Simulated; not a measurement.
`OC(F)[SiH2][SiH3]` + `OBF` → `FBO[SiH2][SiH3]` + `OCF`  (ligand exchange at the Si–C bond)

Calculated with an electronic-structure code (gas phase, PBE0-D4/def2-TZVP geometries, no zero-point term in ΔE). CBS: MP2 limit from def2 TZ/QZ plus the TZ coupled-cluster correction, frozen cores. This one scheme is used for every species. DFT in def2-TZVPP. B3LYP here is the variant with VWN-RPA as its local correlation; programs differ in this. Each species was taken in one conformer, which may not be the lowest.

(1) Is it downhill or uphill in electronic energy at CCSD(T)/CBS, and by how much? (Best estimate.)

(2) What do these levels give: PBE-D4, PBE0-D4, B3LYP-D4, ωB97X-V, B3LYP, SCS-MP2/def2-TZVPP, CCSD/def2-TZVPP, CCSD(T)/def2-TZVPP, HF/def2-QZVPP, MP2/def2-QZVPP, SCS-MP2/def2-QZVPP, HF/CBS(def2)? (Estimate.)

Largest T1 diagnostic among the species: 0.013.

Answers

(1) Computed: Downhill: ΔE = -1.15 eV.

(2) The program gave: PBE-D4 -0.98, PBE0-D4 -1.06, B3LYP-D4 -1.15, ωB97X-V -1.12, B3LYP -1.15, SCS-MP2/def2-TZVPP -1.21, CCSD/def2-TZVPP -1.18, CCSD(T)/def2-TZVPP -1.15, HF/def2-QZVPP -1.40, MP2/def2-QZVPP -1.18, SCS-MP2/def2-QZVPP -1.22, HF/CBS(def2) -1.40 eV.

From PBE to PBE0 (25 % exact exchange), in def2-TZVPP and without D4, ΔE moves by −0.08 eV. In def2-TZVPP, CCSD(T) changes the Hartree–Fock value by +0.23 eV (the triples alone add +0.03 eV) and MP2 changes it by +0.20 eV.

Wall-clock times of runs on species here (5 to 12 atoms): PBE0-D4/def2-TZVPP single point (4 runs), 0.9 to 3.5 s each; wB97X-V/def2-TZVPP single point (4 runs), 2.6 to 9 s each; PBE0-D4/def2-TZVP relaxation (4 runs), 6.5 to 49 s each; CCSD(T)/def2-TZVPP single point (4 runs), 7.5 s to 3.7 min each. They ran on 2 to 4 threads of Arm Neoverse V1 (where recorded). Some hosts were shared with other jobs. The program was a development build.
